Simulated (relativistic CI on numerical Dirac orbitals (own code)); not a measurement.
Radial parameters of Db XIV

Computed by Dirac-Coulomb-Breit CI, orbitals from a KLI potential per configuration, QED by a radiative potential, unscaled Slater integrals (own radial code, finite nucleus).

Slater integrals F^k, G^k are unscaled and averaged over j, outside the closed core [Xe] 4f14 5d10 6p6; ζ comes from projecting the Hamiltonian with its Breit term on Σ l·s of the shell.

- 5f6 6s2: F^2(5f,5f) = 132850, F^4(5f,5f) = 89380, F^6(5f,5f) = 66744, ζ(5f) = 9671.7 cm⁻¹; <r>(5f) = 0.7685, <r^2>(5f) = 0.6772 (bohr units).
- 5f8: F^2(5f,5f) = 131340, F^4(5f,5f) = 88270, F^6(5f,5f) = 65868, ζ(5f) = 9384.3 cm⁻¹; <r>(5f) = 0.7772, <r^2>(5f) = 0.6931 (bohr units).
- 5f7 6s: F^2(5f,5f) = 132100, F^4(5f,5f) = 88826, F^6(5f,5f) = 66307, ζ(5f) = 9527, G^3(5f,6s) = 55800 cm⁻¹; <r>(5f) = 0.7728, <r^2>(5f) = 0.6851, <r>(6s) = 1.006, <r^2>(6s) = 1.121 (bohr units).

Averages of the first 7 configurations, taken without configuration mixing, which lowers the lowest level and can move excited configurations by several eV; other configurations of the list can lie among them:

```
Configuration  Parity  States  Average energy above the lowest level (eV)
      5f6 6s2    even    3003                                        20.2
          5f8    even    3003                                       118.5
       5f7 6s     odd    6864                                        68.4
   5f5 6s2 7s     odd    4004                                       131.3
  5f4 6s2 7s2    even    1001                                       250.9
   5f5 6s2 8s     odd    4004                                       192.6
      5f6 7s2    even    3003                                       339.9
```

Time and hardware: the run behind this took 1.8 s (wall time) on one thread (processor not recorded).
